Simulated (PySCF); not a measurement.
Computed with core-valence-separated Tamm–Dancoff BHandHLYP/aug-pcX-1 (pcseg-1 on H, def2-SVPD on Al) in PySCF, non-relativistic, gas phase, PBE0-D3(BJ)/def2-SVP geometry. Absolute energies from this functional tend to lie a few eV below measured edges; no shift was applied.

Main lines of an unknown, eV (oscillator strength): C K: 285.1 (0.008), 285.5 (0.012), 285.5 (0.017), 285.6 (0.008), 285.9 (0.004); N K: 398.1 (0.020), 399.8 (0.009), 400.8 (0.005), 401.2 (0.002). Listed: the first five lines at most of each edge with a tenth or more of its strongest line's intensity; roots within 0.03 eV on the same or equivalent atoms are summed. Only the lowest roots were sought, and the top ones are left out.

**Question.** Which candidate gives them?
A. `C(=C)C[N@H+]([AlH3-])C`
B. `CCC[N](C)[AlH2]`
C. `[NH3+][AlH2-][CH]1CCC1`

**Answer.** B. 

- `CCC[N](C)[AlH2]`: C K: 285.1 (0.008), 285.5 (0.012), 285.5 (0.017), 285.6 (0.008), 285.9 (0.004); N K: 398.1 (0.020), 399.8 (0.009), 400.8 (0.005), 401.2 (0.002). First C line listed at 285.1 eV, hole on the methyl carbon; first N line listed at 398.1 eV, hole on the nitrogen bonded to Al and 2 C.
- `C=CC[N@@H+](C)[AlH3-]`: C K: 282.4 (0.061), 282.6 (0.061), 286.0 (0.010), 286.1 (0.017), 286.2 (0.015); N K: 400.9 (0.025), 401.6 (0.021), 402.4 (0.014), 403.0 (0.008), 403.2 (0.012). First C line listed at 282.4 eV, hole on the terminal =CH2 carbon (1s→π*); first N line listed at 400.9 eV, hole on the nitrogen bonded to Al, 2 C and H.
- `[NH3+][AlH2-][CH]1CCC1`: C K: 284.1 (0.009), 284.8 (0.006), 285.2 (0.017), 285.2 (0.008), 285.2 (0.010); N K: 400.2 (0.010), 401.4 (0.085), 403.3 (0.013). First C line listed at 284.1 eV, hole on the four-membered-ring carbon; first N line listed at 400.2 eV, hole on the nitrogen bonded to Al and 3 H.

One conformer each; other structures than these candidates weren't tested.

Conformer computed: `[CH3:1][CH2:2][CH2:3][N:4]([CH3:5])[AlH2:6]`: C1–C2–C3–N4 -67°, C2–C3–N4–C5 169°.

Run times: 3 timed runs behind this (inputs of 18 atoms) needed 22 to 40 s of wall time each, on one thread (processor not recorded).
